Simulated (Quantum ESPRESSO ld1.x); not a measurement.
Q: These are the eigenvalues of the occupied orbitals of an atom or ion with whole-number occupations (hartree). All-electron calculation, Dirac Kohn-Sham, BP86, spin-unpolarised, spherical densities, point nucleus. Program: ld1.x of Quantum ESPRESSO 7.5.

orbital  eigenvalue
1s1/2      -4729.47
2s1/2      -899.054
2p1/2      -867.812
2p3/2      -693.397
3s1/2      -231.229
3p1/2      -217.088
3p3/2      -176.447
3d3/2      -154.565
3d5/2      -146.536
4s1/2      -61.5699
4p1/2      -55.1310
4p3/2      -44.3074
4d3/2      -34.2174
4d5/2      -32.2593
4f5/2      -18.9786
4f7/2      -18.4499
5s1/2      -15.1707
5p1/2      -12.5932
5p3/2      -9.89398
5d3/2      -6.14010
5d5/2      -5.73607
6s1/2      -3.46591
6p1/2      -2.68125
6p3/2      -2.20213
5f5/2      -1.70420

Which element is it, and in what charge state? The configuration may be excited. Open shells, if any, fill j = l - 1/2 first.

A: Z = 96, curium, charge +4: Cm4+ in [Rn] 5f6. The list shows which subshells hold electrons but not how many an open one holds; the 1s level, -4729.5 hartree, gives Z - s = 97.3 by -(Z - s)^2/2, which with screening and relativity narrows Z to a few neighbours, and the depths of the outer levels then fix element, charge and occupations together.

Time and hardware: the run behind this needed 0.98 s of wall time on one thread of Intel Xeon at 2.6 GHz. The host was shared with other jobs.
